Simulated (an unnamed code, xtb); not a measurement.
Relative energy of two isomers of C3H3F2NO

Structure a is `O=C/N=C/C(F)F`, a singlet and structure b is `N#CCOC(F)F`, a singlet. Both are isolated molecules in the gas phase, relaxed with r2SCAN-D4/def2-SVP, each in the lowest conformer that the search found.

a (Å):

```
atom    x (Å)    y (Å)    z (Å)
   C  -0.4298  -2.0541  -2.1136
   C  -0.1387   0.2160  -1.6375
   C  -0.6273   1.4938  -1.0140
   F  -0.7251   2.4395  -1.9844
   F   0.2968   1.9159  -0.1153
   N  -0.8648  -0.8220  -1.6188
   O   0.4662  -2.7003  -1.6328
   H  -1.0718  -2.4120  -2.9567
   H   0.8671   0.2639  -2.1008
   H  -1.6045   1.3692  -0.5166
```

b (Å):

```yaml
atoms:
  - { symbol: C, position_ang: [0.7439, -2.0740, 1.2445] }
  - { symbol: C, position_ang: [1.1469, -0.7725, 0.6901] }
  - { symbol: C, position_ang: [0.0117, 0.5866, 2.2288] }
  - { symbol: F, position_ang: [-0.9432, 1.5145, 2.2530] }
  - { symbol: F, position_ang: [1.1578, 1.1364, 2.7107] }
  - { symbol: N, position_ang: [0.4104, -3.0863, 1.7073] }
  - { symbol: O, position_ang: [0.1785, 0.2322, 0.9140] }
  - { symbol: H, position_ang: [1.2557, -0.8624, -0.4002] }
  - { symbol: H, position_ang: [2.1277, -0.4887, 1.1122] }
  - { symbol: H, position_ang: [-0.2620, -0.2653, 2.8824] }
```

Runs give these differences E(b) − E(a): GFN2-xTB −0.004 eV; HF/STO-3G −1.777 eV (at GFN2-xTB geometries); r2SCAN-D4/def2-SVP//GFN2-xTB −0.163 eV.

Question: Estimate E(b) − E(a) at the level CCSD(T)/def2-SVP + ΔMP2/def2-TZVPP.

Answer: Calculated at CCSD(T)/def2-SVP + ΔMP2/def2-TZVPP: E(b) − E(a) = −0.324 eV, so structure b lies lower.

Level by level:

| level | geometry | E(b) − E(a) (eV) | departure from the last row (eV) | job, with rough time for the two |
| --- | --- | --- | --- | --- |
| GFN2-xTB | GFN2-xTB | −0.004 | +0.319 | optimisation |
| HF/STO-3G | GFN2-xTB | −1.777 | −1.454 | single point, 0.62 s |
| r2SCAN-D4/def2-SVP//GFN2-xTB | GFN2-xTB | −0.163 | +0.161 | single point, 3.1 s |
| r2SCAN-D4/def2-SVP | r2SCAN-D4/def2-SVP | −0.096 | +0.228 | optimisation, 63 s |
| HF/def2-SVP | r2SCAN-D4/def2-SVP | −0.331 | −0.007 | part of the CCSD(T) run |
| MP2/def2-SVP | r2SCAN-D4/def2-SVP | −0.408 | −0.084 | part of the CCSD(T) run |
| CCSD(T)/def2-SVP | r2SCAN-D4/def2-SVP | −0.293 | +0.030 | single point |
| CCSD(T)/def2-SVP + ΔMP2/def2-TZVPP | r2SCAN-D4/def2-SVP | −0.324 |  | single point, 62 s |

As drawn, b has 1 C≡N, 2 C–O in place of 1 C=O, 1 C–N, 1 C=N.

GFN2-xTB finds them nearly level. The largest departure from CCSD(T)/def2-SVP + ΔMP2/def2-TZVPP is that of HF/STO-3G, 1.454 eV. The last row adds to CCSD(T) the change of the MP2 difference between the two basis sets, here −0.030 eV.

With thermal terms from frequencies at re-optimised GFN2-xTB minima (ideal gas, soft modes damped towards free rotors, one conformer each, 298.15 K, 1 atm): the zero-point term adds +0.042 eV; ΔH is −0.290 and ΔG −0.270 eV.

The correlated steps freeze 7 core orbitals. Codes used: unnamed code, xtb 6.7.1; the last row on 2 threads of Intel(R) Xeon(R) Processor @ 2.70GHz on a shared host.
